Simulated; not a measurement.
Species: the polonium ion Po4+. Configuration: [Hg].

All-electron calculation, Dirac Kohn-Sham, PBE, spin-unpolarised, spherical densities, point nucleus. Program: a radial shooting solver on a logarithmic mesh with Libxc functionals.

Energy parts (eV):
part                       energy
total                  -605304.89
kinetic                 711515.06
electron-nucleus      -1534452.78
Hartree                 228678.39
exchange-correlation    -11045.56

Orbitals (lengths in bohr, moments of r in powers of bohr; <r^-3> diverges for s and p1/2):
[
 {"orbital": "1s1/2", "occ.": "2", "eigenvalue (eV)": "-93155.96", "<r^-3>": "-"},
 {"orbital": "2s1/2", "occ.": "2", "eigenvalue (eV)": "-16830.55", "<r^-3>": "-"},
 {"orbital": "2p1/2", "occ.": "2", "eigenvalue (eV)": "-16176.63", "<r^-3>": "-"},
 {"orbital": "2p3/2", "occ.": "4", "eigenvalue (eV)": "-13719.55", "<r^-3>": "25470"},
 {"orbital": "3s1/2", "occ.": "2", "eigenvalue (eV)": "-4115.189", "<r^-3>": "-"},
 {"orbital": "3p1/2", "occ.": "2", "eigenvalue (eV)": "-3820.033", "<r^-3>": "-"},
 {"orbital": "3p3/2", "occ.": "4", "eigenvalue (eV)": "-3267.969", "<r^-3>": "6076"},
 {"orbital": "3d3/2", "occ.": "4", "eigenvalue (eV)": "-2787.284", "<r^-3>": "1070"},
 {"orbital": "3d5/2", "occ.": "6", "eigenvalue (eV)": "-2670.750", "<r^-3>": "863.6"},
 {"orbital": "4s1/2", "occ.": "2", "eigenvalue (eV)": "-988.4580", "<r^-3>": "-"},
 {"orbital": "4p1/2", "occ.": "2", "eigenvalue (eV)": "-859.6267", "<r^-3>": "-"},
 {"orbital": "4p3/2", "occ.": "4", "eigenvalue (eV)": "-722.6588", "<r^-3>": "1516"},
 {"orbital": "4d3/2", "occ.": "4", "eigenvalue (eV)": "-513.8835", "<r^-3>": "244.0"},
 {"orbital": "4d5/2", "occ.": "6", "eigenvalue (eV)": "-488.3330", "<r^-3>": "192.3"},
 {"orbital": "4f5/2", "occ.": "6", "eigenvalue (eV)": "-216.8333", "<r^-3>": "43.54"},
 {"orbital": "5s1/2", "occ.": "2", "eigenvalue (eV)": "-212.0970", "<r^-3>": "-"},
 {"orbital": "4f7/2", "occ.": "8", "eigenvalue (eV)": "-210.8534", "<r^-3>": "41.16"},
 {"orbital": "5p1/2", "occ.": "2", "eigenvalue (eV)": "-166.7657", "<r^-3>": "-"},
 {"orbital": "5p3/2", "occ.": "4", "eigenvalue (eV)": "-139.5721", "<r^-3>": "297.4"},
 {"orbital": "5d3/2", "occ.": "4", "eigenvalue (eV)": "-75.5276", "<r^-3>": "34.42"},
 {"orbital": "5d5/2", "occ.": "6", "eigenvalue (eV)": "-72.0025", "<r^-3>": "26.60"},
 {"orbital": "6s1/2", "occ.": "2", "eigenvalue (eV)": "-53.8099", "<r^-3>": "-"}
]

The highest occupied level is 6s1/2 at -53.810 eV. The density falls to 0.001 e/bohr^3 at r = 3.28 bohr. For comparison, the ionisation energy in NIST's Atomic Spectra Database is 57 eV (theoretical). In exact Kohn-Sham theory the highest level is minus the ionisation energy, but local and semilocal functionals leave it too shallow, through self-interaction and a potential that decays too fast; potentials with the right tail come closer.

Cost: the calculation behind this took 0.19 s of wall time on one thread (processor not recorded).
